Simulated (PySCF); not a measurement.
A GIAO shielding run with PySCF 2.14 (density fitting, non-relativistic, gas phase) on `N#CC(F)=C1CC(F)(F)C1`, C$_{6}$H$_{4}$F$_{3}$N:

```
$ OMP_NUM_THREADS=1 python probes_run.py task.json out

{"job": {"kind": "nmr", "xc": "PBE0", "basis": "pcSseg-1"}, "charge": 0, "multiplicity": 1}
N      3.360009    -1.283121    -0.979108
C      2.629725    -0.677110    -0.338499
C      1.707883     0.063656     0.441596
F      2.234675     0.762871     1.468458
C      0.399530     0.089609     0.199730
C     -0.760365     0.779959     0.860413
C     -1.672633     0.125806    -0.189099
F     -2.337455     0.989482    -0.990514
F     -2.612325    -0.710512     0.309010
C     -0.463314    -0.566701    -0.839987
H     -0.741195     1.868287     0.815611
H     -0.966069     0.468272     1.883860
H     -0.503233    -1.654154    -0.796523
H     -0.275910    -0.256816    -1.867115
```

Hardware: 1 thread of an Intel Xeon Platinum 8488C, shared host. The job also computes population analyses, field gradients, ring-centre shieldings.

Q: How large is the calculation?

A: 74 electrons, 190 basis functions and 977 auxiliary functions.

Q: How long does it take, and how much memory does it need?

A: 38 s of wall time, with 15 SCF cycles and 5 response iterations; peak memory 0.92 GiB. Times on a shared host scatter by some tens of per cent.
